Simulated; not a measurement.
```yaml
crystal:
  periodic: [false, false, false]
  atoms:
    - {symbol: Co, position_ang: [0.566248, 1.069883, -0.260087]}
    - {symbol: C, position_ang: [2.088939, 1.959947, -0.110740]}
    - {symbol: O, position_ang: [3.089444, 2.531540, -0.010133]}
    - {symbol: C, position_ang: [-0.572324, 2.221543, 0.529561]}
    - {symbol: O, position_ang: [-1.293330, 2.954486, 1.056826]}
    - {symbol: C, position_ang: [0.269321, 1.226066, -2.037786]}
    - {symbol: O, position_ang: [0.094691, 1.308675, -3.177059]}
    - {symbol: Co, position_ang: [-0.665561, -1.031010, 0.163242]}
    - {symbol: C, position_ang: [-0.621205, -2.679385, 0.806513]}
    - {symbol: O, position_ang: [-0.579795, -3.756045, 1.227235]}
    - {symbol: C, position_ang: [-2.074893, -0.358408, 1.062519]}
    - {symbol: O, position_ang: [-2.964743, 0.073320, 1.659782]}
    - {symbol: C, position_ang: [-1.261698, -1.351178, -1.514246]}
    - {symbol: O, position_ang: [-1.623994, -1.560215, -2.591476]}
    - {symbol: C, position_ang: [1.256699, -0.756307, -0.098775]}
    - {symbol: H, position_ang: [2.070105, -1.326432, -0.560790]}
    - {symbol: C, position_ang: [0.850070, -0.274361, 1.112439]}
    - {symbol: Cl, position_ang: [1.372034, -0.252119, 2.742994]}
basis:
  gaussian: {orbitals: cc-pVDZ}
total_charge: -1
magnetization: {spin_polarized: true, initial_magnetization: 1}
hamiltonian: {xc: {name: revPBE0}, dispersion: d4}
scf: {lower_state_search: off}
output: {forces: true}
```

```sh
$ dft run in.yaml --threads 2 --pin off --events-out ev --progress --plain --max-ram 22528MiB --backend cuda --devices 0, --max-vram 18GiB
```

Output, abridged:

```
Functional definition: revPBE0
2998 factors; integrals over basis functions are off by at most 1.2e-3 eV
mean field evaluation 1: about -108341.3880 eV, gradient 7.2e1 eV
mean field evaluation 2: about -107615.0298 eV, gradient 4.5e2 eV
mean field evaluation 4: about -108354.8323 eV, gradient 3.1e1 eV
mean field evaluation 8: about -108356.9141 eV, gradient 1.3e1 eV
mean field evaluation 16: about -108358.2233 eV, gradient 2.5e-1 eV
mean field evaluation 32: about -108358.2235 eV, gradient 2.6e-4 eV
mean field -108358.22354098 eV, -3982.0912672890 hartree, gradient 4.7e-6 eV, S^2 0.848280; 0 other end points of the search recorded, 0 dependent functions left out
reference -108358.22362989 eV, -3982.0912705563 hartree; 85, 84 occupied and 220, 221 virtual orbitals, 2998 factors
Total energy: -108360.15482836 eV, -3982.1622407912 hartree
Atom 0 at     0.566248     1.069883    -0.260087 Å, force     0.109331     1.664152    -0.644824 eV/Å
Atom 1 at     2.088939     1.959947    -0.110740 Å, force     0.697289     0.557287     0.017047 eV/Å
Atom 2 at     3.089444     2.531540    -0.010133 Å, force     0.095059    -0.060876     0.051074 eV/Å
Atom 3 at    -0.572324     2.221543     0.529561 Å, force    -0.109881    -0.396107    -0.046883 eV/Å
Atom 4 at    -1.293330     2.954486     1.056826 Å, force     0.106347     0.038944    -0.025227 eV/Å
Atom 5 at     0.269321     1.226066    -2.037786 Å, force    -0.168409    -0.283752     0.353397 eV/Å
Atom 6 at     0.094691     1.308675    -3.177059 Å, force     0.076711     0.061158     0.012117 eV/Å
Atom 7 at    -0.665561    -1.031010     0.163242 Å, force    -1.469863    -1.013658    -0.085531 eV/Å
Atom 8 at    -0.621205    -2.679385     0.806513 Å, force    -0.118389    -0.835909     0.297241 eV/Å
Atom 9 at    -0.579795    -3.756045     1.227235 Å, force     0.109839    -0.038648     0.042428 eV/Å
Atom 10 at    -2.074893    -0.358408     1.062519 Å, force     0.277432     0.252753    -0.184209 eV/Å
Atom 11 at    -2.964743     0.073320     1.659782 Å, force     0.017068    -0.115151     0.005364 eV/Å
Atom 12 at    -1.261698    -1.351178    -1.514246 Å, force     0.212790     0.371490     0.212607 eV/Å
Atom 13 at    -1.623994    -1.560215    -2.591476 Å, force    -0.009353    -0.090080     0.042530 eV/Å
Atom 14 at     1.256699    -0.756307    -0.098775 Å, force     0.106153     0.131094     0.958268 eV/Å
Atom 15 at     2.070105    -1.326432    -0.560790 Å, force    -0.220805     0.163737     0.170478 eV/Å
Atom 16 at     0.850070    -0.274361     1.112439 Å, force     0.049147    -0.373507    -1.709041 eV/Å
Atom 17 at     1.372034    -0.252119     2.742994 Å, force     0.239536    -0.032927     0.533162 eV/Å
Dipole moment:     0.063691    -0.053576    -0.081665 e Å
Checks for a lower state left out: stability, starts, cluster_reference, orbital_swaps, neighbouring_geometries, increment
```

It took 8 s on 2 threads of AMD EPYC 7R13 on a shared host and a share (18 GiB) of an NVIDIA H100 80GB HBM3, peak host memory 1.4 GiB.

The highest occupied level of an anion often lies above zero with these methods, and sets without diffuse functions describe the outer electron poorly.

The dipole of an ion depends on the origin.
